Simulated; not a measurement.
The californium ion Cf34+, 64 electrons, occupied as [Kr] 4d10 4f14 5s2 5p2.

Method: non-relativistic Kohn-Sham, LB94 model potential, spin-polarised, spherical densities, point nucleus; open shells are filled with parallel spins first (spin-orbit coupling, left out, can overturn this in heavy ions); relativity is left out, which matters for an element this heavy; computed with a radial shooting solver on a logarithmic mesh with Libxc functionals.

Energy parts (eV):
part                   energy
kinetic             797904.56
electron-nucleus  -1821986.15
Hartree             239041.55
(The LB94 potential has no energy functional, so no total or exchange-correlation energy is given.)

Orbitals (lengths in bohr, moments of r in powers of bohr; <r^-3> diverges for s and p1/2; r(max) is where P^2 peaks):
orbital  occ.  eigenvalue (eV)  <r^-3>   r(max)      <r^2>
1s up       1        -115876.6       -  0.01024  0.0003172
1s down     1        -115876.6       -  0.01024  0.0003172
2s up       1        -21254.84       -  0.05528   0.004842
2s down     1        -21254.45       -  0.05528   0.004842
2p up       3        -20653.59   34440  0.04274   0.003547
2p down     3        -20652.91   34440  0.04274   0.003547
3s up       1        -6244.635       -   0.1487    0.02877
3s down     1        -6244.184       -   0.1487    0.02877
3p up       3        -5944.493    7936   0.1391    0.02614
3p down     3        -5943.975    7936   0.1391    0.02614
3d up       5        -5382.899    1457   0.1079    0.01962
3d down     5        -5382.480    1457   0.1079    0.01963
4s up       1        -2362.236       -   0.3203     0.1244
4s down     1        -2362.169       -   0.3204     0.1245
4p up       3        -2219.418    2155   0.3161     0.1234
4p down     3        -2219.367    2151   0.3162     0.1236
4d up       5        -1952.586   370.4   0.3019     0.1192
4d down     5        -1952.596   369.8   0.3020     0.1194
4f up       7        -1582.181   101.0   0.2503     0.1046
4f down     7        -1582.137   100.9   0.2503     0.1048
5s up       1        -1205.043       -   0.6133     0.4186
5s down     1        -1204.566       -   0.6119     0.4161
5p up       2        -1140.981   740.8   0.6215     0.4326
5p down     0        -1140.328   750.7   0.6198     0.4298

The highest occupied level is 5p up at -1141.0 eV. Summed over all electrons, <r^2> = 5.790 bohr^2, which gives a Langevin (diamagnetic) susceptibility term of -4.59 x 10^-6 cm^3/mol.

Timing: the run behind this took 0.26 s on one thread (processor not recorded).
